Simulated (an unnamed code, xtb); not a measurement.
One start relaxed at several levels (xtb for GFN2-xTB, else the unnamed code in def2-TZVP; the unnamed code runs restricted): Cl3K3, start arrangement: pentagonal pyramid, atoms in the order K-Cl-K-Cl-K-Cl.

```xyz
6

K     -0.2165     1.7031    -1.9052
Cl    -2.4273     0.8244    -0.0795
K     -1.3968    -1.4334     1.6036
Cl     1.4509    -1.9501     0.8182
K      2.1803    -0.0116    -1.3504
Cl     0.4093     0.8676     0.9132
```
Charge 0, spin multiplicity 1.

Bonds are judged by distance (1.2 times the sum of covalent radii, 1.32 for bridging hydrogen, 1.5 where pieces are held stiffly; atoms across a flat four-ring of two O, N, S or halogen bridges, and doubly bridged s-block atoms, are not joined).

| level | first stationary point | lowering from it (kcal/mol) | final structure | point group | Cl–K bonds (Å) | lowest mode (cm⁻¹) | rough cost (core-s, shared machine) |
|---|---|---|---|---|---|---|---|
| GFN2-xTB | minimum | 0.0 | planar, 7 bonds (2 Cl with 2 neighbours, 1 Cl with 3 neighbours, 2 K with 2 neighbours, 1 K with 3 neighbours) | C2v | 2.670 to 3.128 | 34 | - |
| PBE-D3(BJ) | very flat minimum (lowest mode 14 cm⁻¹; its symmetry is not resolved) | 0.0 | planar, 7 bonds (2 Cl with 2 neighbours, 1 Cl with 3 neighbours, 2 K with 2 neighbours, 1 K with 3 neighbours) | C2v | 2.836 to 3.234 | 14 | 500 |
